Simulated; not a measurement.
Two structures of CH$_{10}$AsNSi, closed shell, reached by relaxing down either side of one saddle point (PBE0-D4/def2-TZVP). Energies are electronic, without zero-point energy. Computed with an electronic-structure code (basis: def2-TZVPP and def2-QZVPP); correlated methods freeze the cores. Filled d shells of the heavier atoms are correlated. The def2 sets are not built for correlating such inner shells, so the correlated values are less sure here. Extrapolation: Hartree–Fock as exp(−7.88 √X), correlation as X^−2.97. First:

```xyz
14
angstrom
Si -0.1341 -0.3950 1.8260
N 0.5504 -1.0178 0.3805
C -0.2441 -1.4065 -0.7649
H 0.9892 -0.0112 2.7190
H -0.9658 0.7912 1.4823
H -1.0233 -1.3400 2.5688
H 0.9223 1.4688 -0.7468
As 0.2343 2.8125 -0.9303
H 1.4284 -1.5064 0.4499
H -1.0933 -0.7254 -0.8678
H -0.6451 -2.4263 -0.6981
H 0.3374 -1.3289 -1.6879
H -1.0671 2.1501 -1.3592
H 0.7105 2.9350 -2.3714
```

Second:

```xyz
14
angstrom
Si -0.3970 0.8913 1.6482
N 1.0452 -0.8068 -0.3586
C 0.1870 -1.5562 -1.2618
H 0.9346 0.5603 2.2166
H -1.1053 1.7107 2.6759
H -1.1896 -0.3490 1.4505
H 1.8506 -0.4354 -0.8464
As -0.1536 2.1810 -0.3171
H 1.3967 -1.4008 0.3816
H -0.1527 -0.8996 -2.0652
H -0.7006 -1.8907 -0.7202
H 0.6588 -2.4351 -1.7198
H -1.2852 3.1434 0.0304
H -1.0890 1.2869 -1.1139
```

Question: Which bonds change from the first to the second?

Answer: CH₇NSi ([CH3][NH][SiH3]) + AsH₃ → SiAsH₅ ([SiH3][AsH2]) + CH₅N ([CH3][NH2]); bonds formed: Si1–As8, N2–H7; bonds broken: Si1–N2, H7–As8.

Question: Give the saddle point's structure and its height above each. (An estimate is asked for; the value comes from the calculation.)

Answer: Computed: 29.09 kcal/mol above the first and 28.08 kcal/mol above the second (CCSD(T) at an estimated basis limit (MP2 extrapolated from triple and quadruple zeta, plus CCSD(T) − MP2 in triple zeta)).
```csv
atom,x (Å),y (Å),z (Å)
Si1,-0.0903,0.0324,1.5883
N2,0.5440,-0.5898,-0.0329
C3,-0.4241,-1.3802,-0.8113
H4,0.8787,0.9385,2.2259
H5,-1.4963,0.4562,1.4890
H6,-0.0630,-1.2715,2.3273
H7,0.6321,0.4218,-0.4722
As8,0.0021,2.4926,-0.4389
H9,1.4398,-1.0677,0.0562
H10,-1.2438,-0.7122,-1.0827
H11,-0.8066,-2.2154,-0.2244
H12,0.0420,-1.7538,-1.7221
H13,-0.7469,2.0872,-1.7104
H14,1.3320,2.5620,-1.1918
```

No T1 diagnostic of these runs exceeds 0.012.

Labels in which every atom is bracketed show which atoms are joined, not bond orders.

For scale, one of the runs: CCSD(T)/def2-TZVPP, 292 basis functions, launched by `dft run in.yaml --threads 8 --pin off --events-out ev --progress --plain --max-ram 19148MiB`. The run took 4 min on 8 CPU threads of an Arm Neoverse V1 (shared host), with 8.8 GiB of host memory at its peak.
